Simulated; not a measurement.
Reactions of `CSB(C)N`.

Calculated with an electronic-structure code (gas phase, PBE0-D4/def2-TZVP geometries, no zero-point term in ΔE). CBS: MP2 limit from def2 TZ/QZ plus the TZ coupled-cluster correction, frozen cores. This one scheme is used for every species. DFT in def2-TZVPP. For Br outer-core shells are correlated without core-valence functions, which leaves a few kJ/mol of doubt a bond. Scalar relativity is left out up to krypton. One conformer a species, not always the lowest.

```json
{"reaction": "`CSB(C)N` + `CC(=N)O` → `C/N=C(\\C)O` + `CB(N)S`", "ωB97X-V (kJ/mol)": "20", "CCSD(T)/CBS(def2) (kJ/mol)": "22"}
{"reaction": "`CSB(C)N` + `BN[SiH2]C` → `BN(C)[SiH2]C` + `CB(N)S`", "ωB97X-V (kJ/mol)": "21", "CCSD(T)/CBS(def2) (kJ/mol)": "22"}
{"reaction": "`CSB(C)N` + H₂O → `CB(N)O` + CH₃SH", "ωB97X-V (kJ/mol)": "-52", "CCSD(T)/CBS(def2) (kJ/mol)": "-45"}
{"reaction": "`CSB(C)N` + HBr → `CB(N)Br` + CH₃SH", "ωB97X-V (kJ/mol)": "-22", "CCSD(T)/CBS(def2) (kJ/mol)": "-23"}
```

Largest T1 diagnostic: 0.013, for `CC(=N)O`.

Wall-clock times of runs on species here: PBE0-D4/def2-TZVP vibrational analysis (10 runs), 0.8 s to 3.8 min each. They ran on 2 to 4 threads of various AMD EPYC, Arm Neoverse and Intel Xeon processors (where recorded). Some shared hosts; development build.
